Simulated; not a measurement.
`[ZnH][O][SiH2]Br` + H₂ → `[SiH3][O][ZnH]` + HBr at 298.15 K and 1 bar (hydrogenolysis of the Si–Br bond).

Isolated molecules relaxed with PBE0-D4/def2-TZVP; ΔE leaves out vibrations. CCSD(T)/CBS is the MP2 limit (def2-TZVPP, def2-QZVPP) plus CCSD(T) − MP2 in def2-TZVPP, frozen cores. This one scheme is used for every species. For Br outer-core shells are correlated without core-valence functions, which leaves a few kJ/mol of doubt a bond. Scalar relativity is left out up to krypton. One conformer a species, not always the lowest.

```tsv
species	CCSD(T)/CBS energy (Eh)	H − E (kJ/mol)	S (J/(mol·K))
`[ZnH][O][SiH2]Br`	-4717.86743	96.5	361.7
H₂	-1.17544	35.1	130.4
`[SiH3][O][ZnH]`	-2145.08513	110.2	331.7
HBr	-2573.91920	24.6	198.6
```

H − E and S are ideal-gas, rigid-rotor, harmonic terms from PBE0-D4/def2-TZVP, for one conformer and one mirror image of each species. The MP2-based limit puts H₂ 0.8 mEh under its directly extrapolated value; such offsets cancel only in part. 1 Eh = 2625.50 kJ/mol, R = 8.31446 J/(mol·K).

Task: By hand: ΔE, ΔH, ΔS and ΔG.

Result: ΔE = (-2145.08513) + (-2573.91920) − (-4717.86743) − (-1.17544) = 0.03854 Eh = 101.2 kJ/mol. Δ(H − E) = 110.2 + 24.6 − 96.5 − 35.1 = 3.2, so ΔH = 104.4 kJ/mol. ΔS = 331.7 + 198.6 − 361.7 − 130.4 = 38.2 J/(mol·K). ΔG = 104.4 − 298.15 × (38.2)/1000 = 93.0 kJ/mol.

Task: By hand: the equilibrium constant, and the temperature at which ΔG would vanish if ΔH and ΔS stayed fixed.

Result: log₁₀ K = −ΔG/(RT ln 10) = -16.3. ΔG = 0 at ΔH/ΔS = 2733 K, far beyond where these terms or the molecules hold.

ΔH outweighs TΔS. A doubt of 5 kJ/mol in ΔE shifts log₁₀ K by 0.9 here. Other conformers and mirror images would add mixing entropy, several J/(mol·K) or more a flexible species. Modes under 60 cm⁻¹, often nearly free rotors, make the harmonic entropy too high. These are equilibria of isolated gas molecules and say nothing of rates. Largest T1 diagnostic: 0.016 (customary marks: 0.02 for closed shells, 0.045 for open ones).

Wall-clock times of runs on species here (2 to 7 atoms): CCSD(T)/def2-TZVPP single point (2 runs), 0.1 to 0.89 s each on 2 threads; PBE0-D4/def2-TZVPP single point (4 runs), 0.05 to 3.7 s each on 2 to 4 threads; CCSD(T)/def2-QZVPP single point (2 runs), 0.15 to 6.5 s each on 2 threads; PBE0-D4/def2-TZVP relaxation (4 runs), 0.15 to 42 s each on 2 to 4 threads; PBE0-D4/def2-TZVP vibrational analysis (4 runs), 0.15 s to 2.1 min each on 2 to 4 threads. They ran on AMD EPYC 7R13 or Arm Neoverse V1 (where recorded). Some hosts were shared, so the times are rough. The program was a development build.
